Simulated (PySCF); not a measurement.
These are B3LYP-D3(BJ)/def2-TZVP // PBE0-D4/def2-SVP run with PySCF 2.14.0 values and carry that method's errors. All species are isolated molecules in the gas phase. One relaxed conformer stands for a flexible species; it need not be the lowest. B3LYP has the VWN-RPA correlation part, as in Gaussian. Delta-SCF ions had no search for a lower state. Excitations are Tamm–Dancoff values on a coarser integration grid. The basis has no diffuse functions, so Rydberg states are missing or too high.

Reference species (SMILES): `C[O][Ge]([O]C)([O]C)[O]C` (neutral, multiplicity 1).

```yaml
S1 excitation (TDA): 6.65 eV
T1 excitation (TDA): 6.24 eV
S1 oscillator strength: 0.014
vertical ionisation energy (Delta-SCF): 9.64 eV
```

Changed species: `C[O][Ge]([SH])([SH])[O]C` (2 of 4 OCH3 replaced by SH; the reference has 0 of 4 OCH3 replaced by SH).

**Question.** Predict the effect on the S1 excitation (TDA), T1 excitation (TDA), S1 oscillator strength and vertical ionisation energy (Delta-SCF).

**Answer.** the S1 excitation (TDA) falls by 1.11 eV, to 5.54 eV; the T1 excitation (TDA) falls by 1.15 eV, to 5.09 eV; the S1 oscillator strength stays essentially unchanged; the vertical ionisation energy (Delta-SCF) decreases by 0.17 eV, to 9.47 eV.
